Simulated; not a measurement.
A made-up structure of C2H3BN (charge -1), singlet:

| atom | x (Å) | y (Å) | z (Å) |
| --- | --- | --- | --- |
| C1 | 1.4017 | -1.1510 | 0.9744 |
| N2 | 0.3279 | -0.5203 | 0.2558 |
| B3 | -0.3320 | 0.6415 | -0.2717 |
| C4 | 0.0861 | -1.8026 | 0.2525 |
| H5 | -1.2951 | 0.3272 | -0.8159 |
| H6 | -0.5831 | 1.3648 | 0.5863 |
| H7 | 0.3714 | 1.1863 | -1.0004 |

It is relaxed with PBE-D4/def2-SVPD and then PBE0-D4/def2-TZVPD. Atoms count as bonded within 1.22 times the sum of their covalent radii (H–H: 0.88 Å). The end point is not checked to be a true minimum.

**Question.** Does its bonding change? (Judge from chemistry; the calculation decides.)

**Answer.** The calculation gives: No: no bond forms or breaks.

Where it ends: The first stage lowers the energy by 0.88 eV in 6 steps. It ends as C₂H₃BN ([BH3][N]1[C][C]1), total charge -1:
C1  (1.322, -1.118, 0.922)
N2  (0.296, -0.603, 0.246)
B3  (-0.366, 0.687, -0.297)
C4  (0.236, -1.928, 0.358)
H5  (-1.394, 0.388, -0.882)
H6  (-0.572, 1.405, 0.671)
H7  (0.455, 1.213, -1.035)
(Å)

Labels in which every atom is bracketed show which atoms are joined, not bond orders.

For scale, one of the runs: PBE0-D4/def2-TZVPD relaxation, 175 basis functions, launched by `dft run in.yaml --threads 2 --pin off --events-out ev --progress --plain --max-ram 4352MiB`. Hardware: 2 CPU threads of an Arm Neoverse V2, shared host. Wall time about 14 s.
